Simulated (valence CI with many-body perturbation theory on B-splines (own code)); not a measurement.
Sg100+: what the settings do

Calculated by relativistic CI+MBPT: four valence electrons over a frozen Dirac-Fock core [He], radial functions for each j: 6 s, 6 p, 5 d, 3 f, 1 g, with the one-electron correlation potential Σ1 (screened to all orders), the two-electron term Σ2, the three-electron term Σ3, Breit, model QED; selected single and double excitations, second order for the rest, scaled by the run's own slope (own B-spline code, finite nucleus).

No measured spectrum was set against this ion. As an estimate, large intervals hold to a few tenths of a per cent, small ones and those within an open d or f shell to about a per cent.

The reference run has the lowest level (2s^2 2p1/2^2) J=0 and an ionisation energy of 44926.1 eV. Its largest variational space holds 7307 state functions.

Levels are named by their leading jj configuration (3d3/2^4 stands for four electrons in 3d with j = 3/2), which in mixed levels can hold well under half, so a name can repeat and another be missing. Letters in brackets count levels of one name in rising energy.

Changed runs:
A. logarithmic knot step 0.27 → 0.2
B. natural orbitals for correlation on → off
C. lowest core n in screening and Σ2 1 → 1
D. start configuration 2s2 2p2 → 2s4 (bad on purpose)

Excitation energies of the reference run in × 10³ cm⁻¹, and shifts in cm⁻¹:

```
                     Level  Reference        A       B  C
    (2s^2 2p1/2 2p3/2) J=1      66708      +34  -19724  0
    (2s^2 2p1/2 2p3/2) J=2      66803      +34  -19329  0
    (2s 2p1/2^2 2p3/2) J=2      71111      -26  -16315  0
    (2s 2p1/2^2 2p3/2) J=1      72328      -27  -11940  0
        (2s^2 2p3/2^2) J=2     134288      +66  -30631  0
        (2s^2 2p3/2^2) J=0     135175      +66  -27871  0
(2s 2p1/2 2p3/2^2) J=2 [a]     137614     +6.8  -32544  0
    (2s 2p1/2 2p3/2^2) J=3     137943     +7.4  -31920  0
    (2s 2p1/2 2p3/2^2) J=0     139058     +6.1  -25782  0
(2s 2p1/2 2p3/2^2) J=2 [b]     139334     +6.8  -26621  0
(2s 2p1/2 2p3/2^2) J=1 [a]     139342     +7.5  -27925  0
(2s 2p1/2 2p3/2^2) J=1 [b]     139398     +7.4  -26548  0
    Ionisation energy (eV)    44926.1  +0.0046    -4.3  0
```

No effect on these energies: C.

Run D: It gave no result: a shell was given more electrons than it holds. The program said: "a valence shell holds more than 4l+2 electrons".

Timing: 4 of the runs behind this took 8.3 to 9.9 s of wall time each, on one thread of Arm Neoverse N1. The hosts were shared with other jobs.
